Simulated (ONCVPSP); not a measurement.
# Scattering properties, ONCV potential for U

```json
{
  "Element": "uranium",
  "Generator": "ONCVPSP 4.0.1",
  "Type": "optimised norm-conserving Vanderbilt (ONCV)",
  "Functional": "PBEsol",
  "Relativity": "fully relativistic",
  "Frozen core": "[Xe] 4f14 5d10",
  "Valence charge": "14",
  "Reference configuration": "5f3 6s2 6p6 6d1 7s1.75 7p0.25",
  "Partial waves": "6s+7s: rc 2.70 bohr, ncon 3, nbas 6, qcut 3.6 1/bohr, 2 projectors; 6p+7p: rc 2.55 bohr, ncon 3, nbas 7, qcut 6.5 1/bohr, 2 projectors; 6d: rc 3.00 bohr, ncon 4, nbas 7, qcut 2.8 1/bohr, 2 projectors, debl 2.3 Ha; 5f: rc 1.80 bohr, ncon 4, nbas 9, qcut 10.6 1/bohr, 2 projectors, debl 0.9 Ha",
  "Local potential": "polynomial inside 1.65 bohr (lpopt 5, dvloc0 1 Ha)",
  "Core correction": "none"
}
```

Open shells are filled in proportion to 2j + 1.

The phase is arctan(r·R′/R) of the radial function R(r), unwrapped; energies in Ha, scanned from -3 to 5 Ha. A pole is an energy at which the radial function vanishes at the test radius. The pseudo phase is shifted by a multiple of π to meet the all-electron one at the reference energy, and phase errors are pseudo minus all-electron; the curves can meet again beyond the range given. Levels narrower than the energy grid can be missing from the lists of poles.

| channel | radius (bohr) | reference energy (Ha) | poles, all-electron | poles, pseudo | unbroken range about the reference energy with phases within 0.05 rad | phase error 1 Ha above the reference energy (rad) |
| --- | --- | --- | --- | --- | --- | --- |
| s | 2.74 | -0.17 | -1.69, 1.90 | -1.69, 0.69, 2.06 | below 0.6 | -3.049 |
| p3/2 | 2.58 | -0.04 | -0.40, 3.88 | -0.40, 3.48, 4.89 | below 3.7 | -0.003 |
| p1/2 | 2.58 | -0.07 | -0.89, 3.16 | -0.89, 3.02 | below 3.8 | -0.004 |
| d5/2 | 3.05 | -0.09 | 0.43, 3.40 | 0.43, 3.37 | below 4.4 | -0.001 |
| d3/2 | 3.05 | -0.11 | 0.36, 3.27 | 0.36, 3.27 | below 4.6 | -0.001 |
| f7/2 | 1.82 | -0.12 | 0.56 | 0.56 | the whole range | +0.000 |
| f5/2 | 1.82 | -0.15 | 0.49 | 0.49 | the whole range | +0.000 |

Note: no bound ghost flagged; GHOST(+) flagged for s at 18.0 eV, p3/2 at 110.1 eV.

Phases in the p1/2 channel:

| E (Ha) | all-electron | pseudo |
| --- | --- | --- |
| -2.98 | 1.344 | 1.344 |
| -2.76 | 1.327 | 1.327 |
| -2.54 | 1.304 | 1.304 |
| -2.32 | 1.275 | 1.275 |
| -2.10 | 1.231 | 1.231 |
| -1.88 | 1.158 | 1.158 |
| -1.66 | 1.004 | 1.004 |
| -1.44 | 0.458 | 0.458 |
| -1.22 | -1.027 | -1.027 |
| -1.00 | -1.483 | -1.483 |
| -0.78 | -1.635 | -1.635 |
| -0.56 | -1.726 | -1.726 |
| -0.34 | -1.804 | -1.804 |
| -0.12 | -1.891 | -1.891 |
| 0.10 | -2.010 | -2.010 |
| 0.32 | -2.205 | -2.205 |
| 0.54 | -2.589 | -2.590 |
| 0.76 | -3.281 | -3.285 |
| 0.98 | -3.902 | -3.907 |
| 1.20 | -4.218 | -4.221 |
| 1.42 | -4.380 | -4.383 |
| 1.64 | -4.475 | -4.479 |
| 1.86 | -4.539 | -4.543 |
| 2.08 | -4.585 | -4.589 |
| 2.30 | -4.620 | -4.625 |
| 2.52 | -4.648 | -4.655 |
| 2.74 | -4.673 | -4.681 |
| 2.96 | -4.694 | -4.705 |
| 3.18 | -4.714 | -4.729 |
| 3.40 | -4.733 | -4.755 |
| 3.62 | -4.752 | -4.786 |
| 3.84 | -4.772 | -4.828 |
| 4.06 | -4.794 | -4.900 |
| 4.28 | -4.819 | -5.097 |
| 4.50 | -4.849 | -6.587 |
| 4.72 | -4.889 | -7.590 |
| 4.94 | -4.945 | -7.744 |

The phases are scanned on a grid, which can step over a narrow ghost, so a range of agreement may be shorter than given.

The ONCVPSP run behind this took 8.6 s of wall time on one thread (processor not recorded). Command: `oncvpspr.x < U.dat > U.out`.
